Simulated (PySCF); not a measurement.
Isomers of C7H10OSi2, mass 166.027 u with the commonest isotopes. Method used: PBE0/pcSseg-1 in PySCF (dipole) on a GFN2-xTB geometry, gas phase. One conformer each, none proved a minimum here; rigid rotors.

Problem. Order these by radius of gyration √(Σ m r²/M), smallest first.
A. `[CH2:1]=[C:2]1[SiH2:3][C:4]([SiH3:5])=[C:6]([CH:7]=[O:8])[C:9]1=[CH2:10]` with C4–C6–C7–O8 1°
B. `[CH:1]#[C:2][Si@@H:3]1[CH:4]=[C:5]([C:6](=[CH2:7])[CH3:8])[SiH2:9][O:10]1` with C4–C5–C6–C7 179°
C. `[CH:1]1=[CH:2][C@H:3]([c:4]2[cH:5][cH:6][cH:7][o:8]2)[SiH2:9][SiH2:10]1` with C2–C3–C4–C5 112°, C1–C2–C3–C4 94°, C2–C3–Si9–Si10 23°, C3–Si9–Si10–C1 -18°, C2–C1–Si10–Si9 11°

Solution. C (2.259 Å), A (2.371 Å), B (2.499 Å).

Problem. Order these by rotational constant B, largest first.
A. `[CH:1]1=[CH:2][C@H:3]([c:4]2[cH:5][cH:6][cH:7][o:8]2)[SiH2:9][SiH2:10]1` with C2–C3–C4–C5 112°, C1–C2–C3–C4 94°, C2–C3–Si9–Si10 23°, C3–Si9–Si10–C1 -18°, C2–C1–Si10–Si9 11°
B. `[CH:1]#[C:2][Si@@H:3]1[CH:4]=[C:5]([C:6](=[CH2:7])[CH3:8])[SiH2:9][O:10]1` with C4–C5–C6–C7 179°
C. `[CH2:1]=[C:2]1[SiH2:3][C:4]([SiH3:5])=[C:6]([CH:7]=[O:8])[C:9]1=[CH2:10]` with C4–C6–C7–O8 1°

Solution. C (810.7 MHz), A (711.9 MHz), B (627.4 MHz).

Problem. Order these by rotational constant A, largest first.
A. `[CH2:1]=[C:2]1[SiH2:3][C:4]([SiH3:5])=[C:6]([CH:7]=[O:8])[C:9]1=[CH2:10]` with C4–C6–C7–O8 1°
B. `[CH:1]1=[CH:2][C@H:3]([c:4]2[cH:5][cH:6][cH:7][o:8]2)[SiH2:9][SiH2:10]1` with C2–C3–C4–C5 112°, C1–C2–C3–C4 94°, C2–C3–Si9–Si10 23°, C3–Si9–Si10–C1 -18°, C2–C1–Si10–Si9 11°
C. `[CH:1]#[C:2][Si@@H:3]1[CH:4]=[C:5]([C:6](=[CH2:7])[CH3:8])[SiH2:9][O:10]1` with C4–C5–C6–C7 179°

Solution. B (1925 MHz), C (1734 MHz), A (1595 MHz).

| SMILES | point group | Ia (u·Å²) | Ib (u·Å²) | Ic (u·Å²) | κ | μa (D) | μb (D) | μc (D) |
| --- | --- | --- | --- | --- | --- | --- | --- | --- |
| C1=C[C@H](c2ccco2)[SiH2][SiH2]1 | C1 | 262.58 | 709.91 | 722.43 | -0.98 | 0.76 | 0.39 | 0.33 |
| C=C1[SiH2]C([SiH3])=C(C=O)C1=C | C1 | 316.94 | 623.36 | 925.84 | -0.49 | 3.31 | 0.94 | 0.00 |
| C#C[Si@@H]1C=C(C(=C)C)[SiH2]O1 | C1 | 291.45 | 805.52 | 976.46 | -0.82 | 1.29 | 1.68 | 0.29 |

Timing: 3 timed runs behind this (PBE0/pcSseg-1 NMR shielding; inputs of 20 atoms) needed 62 s to 1.7 min of wall time each, on one thread of Arm Neoverse N1 or Arm Neoverse V2. The hosts were shared, so the times are rough.
